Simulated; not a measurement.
Q: Species: Fm93+. Configuration: [He] 2s2 2p3 (the NIST ground configuration). All-electron calculation, Dirac Kohn-Sham, PBE, spin-unpolarised, spherical densities, point nucleus; open shells are shared between the two j in proportion to 2j + 1. Program: a radial shooting solver on a logarithmic mesh with Libxc functionals. Some entries of the table are withheld. Estimate them.

orbital  occ.  eigenvalue (eV)  <1/r> (bohr^-1)
1s1/2       2        -154874.3            145.3
2s1/2       2        -38488.23              (1)
2p1/2       1        -37900.56              (2)
2p3/2       2        -31661.63              (3)

A: 
(1) 2s1/2 <1/r> (bohr^-1): 38.42
(2) 2p1/2 <1/r> (bohr^-1): 38.14
(3) 2p3/2 <1/r> (bohr^-1): 25.87

Time and hardware: the run behind this took 0.04 s (wall time) on one thread (processor not recorded).
